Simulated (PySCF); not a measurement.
Al2(mu-NH2)2(F)4 (Al₂F₄H₄N₂), SMILES [NH2][Al]([F])[F].[NH2][Al]([F])[F] (of the two monomers; the molecule is their bridged dimer), neutral, multiplicity 1.

Geometry: B3LYP-D3(BJ)/def2-SVP. The isomer is the one that the SMILES or the coordinates give; other isomers of the formula were not compared. One conformer was computed; it need not be the lowest.

The numbers are results of PySCF 2.14.0 with TDA-LC-ωPBE/def2-SVPD, not measurements.

Vertical excitations. Gas-phase values at a fixed geometry. State labels are in the subgroup D2h.

Give excitation energies, oscillator strengths and character. (Estimate from the structure and the level; the computed values follow.)


```json
[
 {"state": "S1", "symmetry": "B2g", "energy (eV)": "8.93", "λ (nm)": "139", "f": "0.000", "main pairs": "HOMO→LUMO 74 %"},
 {"state": "S2", "symmetry": "B1u", "energy (eV)": "9.44", "λ (nm)": "131", "f": "0.321", "main pairs": "HOMO−1→LUMO 63 %, HOMO→LUMO+2 21 %"},
 {"state": "S3", "symmetry": "Au", "energy (eV)": "9.95", "λ (nm)": "125", "f": "0.000", "main pairs": "HOMO→LUMO+4 48 %, HOMO→LUMO+6 31 %"},
 {"state": "S4", "symmetry": "B3g", "energy (eV)": "10.11", "λ (nm)": "123", "f": "0.000", "main pairs": "HOMO−2→LUMO 54 %, HOMO−3→LUMO+1 16 %"},
 {"state": "S5", "symmetry": "B2u", "energy (eV)": "10.15", "λ (nm)": "122", "f": "0.045", "main pairs": "HOMO−3→LUMO 58 %, HOMO−2→LUMO+1 16 %"},
 {"state": "S6", "symmetry": "B1g", "energy (eV)": "10.23", "λ (nm)": "121", "f": "0.000", "main pairs": "HOMO−5→LUMO 55 %, HOMO−6→LUMO+1 16 %"},
 {"state": "T1", "symmetry": "B2g", "energy (eV)": "8.54", "λ (nm)": "145", "f": "0", "main pairs": "HOMO→LUMO 66 %, HOMO−1→LUMO+2 13 %"},
 {"state": "T2", "symmetry": "B1u", "energy (eV)": "8.83", "λ (nm)": "140", "f": "0", "main pairs": "HOMO−1→LUMO 52 %, HOMO→LUMO+2 26 %, HOMO−1→LUMO+9 8 %"}
]
```
Triplets are in the Tamm–Dancoff approximation.
